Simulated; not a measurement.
Reactions of BGaH6Si, SMILES `[BH2][GaH][SiH3]`.

Calculated with an electronic-structure code (gas phase, PBE0-D4/def2-TZVP geometries, no zero-point term in ΔE). CBS: MP2 limit from def2 TZ/QZ plus the TZ coupled-cluster correction, frozen cores. This one scheme is used for every species. For Ga, Ge outer-core shells are correlated without core-valence functions, which leaves a few kJ/mol of doubt a bond. Scalar relativity is left out up to krypton. Each species was taken in one conformer, which may not be the lowest. Close contacts that the SMILES don't draw, and that count in the energies: O···B 1.66 Å in `BC(O)O`; B···O 1.72 Å in `BOC(B)O`.

(1) Order these by ΔE at CCSD(T)/CBS, lowest first. (An estimate is asked.)
A. `[BH2][GaH][SiH3]` + `CCNC` → `BN(C)CC` + `[SiH3][GaH2]`
B. `[BH2][GaH][SiH3]` + `[CH3][AlH][CH]=N` → `N=[CH][AlH][CH2][SiH3]` + `[BH2][GaH2]`
C. `[BH2][GaH][SiH3]` + `[CH3][GeH3]` → `[BH2][GaH][GeH2][CH3]` + SiH₄
D. `[BH2][GaH][SiH3]` + `CC(=O)O` → `CC(=O)O[SiH3]` + `[BH2][GaH2]`
E. `[BH2][GaH][SiH3]` + `BC(O)O` → `BOC(B)O` + `[SiH3][GaH2]`
F. `[BH2][GaH][SiH3]` + `[CH]1=[CH][GeH2]1` → `[SiH3][C]1=[CH][GeH2]1` + `[BH2][GaH2]`
G. `[BH2][GaH][SiH3]` + `CCN[SiH3]` → `BN([SiH3])CC` + `[SiH3][GaH2]`

Largest T1 diagnostic: 0.015, for `CC(=O)O`.

## Answers

(1) A (-38.7 kcal/mol), G (-36.4 kcal/mol), E (-30.1 kcal/mol), D (-13.6 kcal/mol), C (-4.6 kcal/mol), F (-0.2 kcal/mol), B (+3.3 kcal/mol).

Wall-clock times of runs on species here: PBE0-D4/def2-TZVP vibrational analysis (16 runs), 9 s to 17 min each. They ran on 2 to 4 threads of various AMD EPYC, Arm Neoverse and Intel Xeon processors (where recorded), plus one NVIDIA H100 GPU for one of the runs. Some shared hosts and GPUs; development build.
